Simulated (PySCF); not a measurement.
Ga(H)2(Me)(NH3) (CH₈GaN), SMILES N.[CH3][GaH2] (of its parts, which are bonded in the computed structure), neutral, multiplicity 1. Atoms are numbered in the order given.

```xyz
11

Ga    -0.4832     0.1329     0.0000
H     -1.2659    -0.1221     1.3595
H     -1.2659    -0.1221    -1.3595
C      1.0031     1.4725     0.0000
H      0.5913     2.4956     0.0000
H      1.6429     1.3823    -0.8942
H      1.6429     1.3823     0.8942
N      0.7018    -1.7038     0.0000
H      1.3020    -1.7575    -0.8251
H      0.0997    -2.5291     0.0000
H      1.3020    -1.7575     0.8251
```
Charge 0, spin multiplicity 1.

The structure is a stationary point at B3LYP-D3(BJ)/def2-SVP. The structure was generated by enumeration; whether it is a known compound was not checked.

The numbers are results of PySCF with B3LYP/def2-TZVPD, not measurements.

ESP charges are fitted to the potential on shells at 1.4 to 2.0 van der Waals radii. Atomic charges (e):

| atom | ESP fit | meta-Löwdin |
|---|---|---|
| Ga1 | 0.69 | ? |
| H2 | -0.32 | -0.12 |
| H3 | -0.32 | -0.12 |
| C4 | -0.59 | -0.56 |
| H5 | 0.11 | 0.11 |
| H6 | 0.10 | 0.10 |
| H7 | 0.10 | 0.10 |
| N8 | -0.57 | ? |
| H9 | 0.27 | ? |
| H10 | 0.26 | ? |
| H11 | 0.27 | ? |

### Question
Complete the blanks. (An estimate is asked for; the answer gives what the named calculation found.)

### Answer

- Ga1, meta-Löwdin: 0.21
- N8, meta-Löwdin: -0.47
- H9, meta-Löwdin: 0.25
- H10, meta-Löwdin: 0.25
- H11, meta-Löwdin: 0.25
